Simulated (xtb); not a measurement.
xtb input (GFN2-xTB):

```bash
xtb mol.xyz --gfn 2 --ohess tight --chrg -1 --uhf 1
```
mol.xyz:
```
2

Ga    -0.64437349    -0.62050773    -0.61798109
Cl     0.65342496     0.58182795     0.66284842
```

End of the output:

```
   ------------------------------------------------------------------------

         :::::::::::::::::::::::::::::::::::::::::::::::::::::
         ::                  THERMODYNAMIC                  ::
         :::::::::::::::::::::::::::::::::::::::::::::::::::::
         :: total free energy          -5.936334537150 Eh   ::
Note: The following floating-point exceptions are signalling: IEEE_UNDERFLOW_FLAG IEEE_DENORMAL
normal termination of xtb
         ::.................................................::
         :: total energy               -5.912701966350 Eh   ::
         :: zero point energy           0.000434757731 Eh   ::
         :: G(RRHO) w/o ZPVE           -0.024067328531 Eh   ::
         :: G(RRHO) contrib.           -0.023632570800 Eh   ::
         :::::::::::::::::::::::::::::::::::::::::::::::::::::

optimized geometry written to: xtbopt.xyz

           -------------------------------------------------
          | TOTAL ENERGY               -5.912701966350 Eh   |
          | TOTAL ENTHALPY             -5.908387221192 Eh   |
          | TOTAL FREE ENERGY          -5.936334537150 Eh   |
          | GRADIENT NORM               0.000001426737 Eh/α |
          | HOMO-LUMO GAP               0.000000000000 eV   |
           -------------------------------------------------

------------------------------------------------------------------------
------------------------------------------------------------------------
 total:
 SCF:
 ANC optimizer:
 analytical hessian:
```
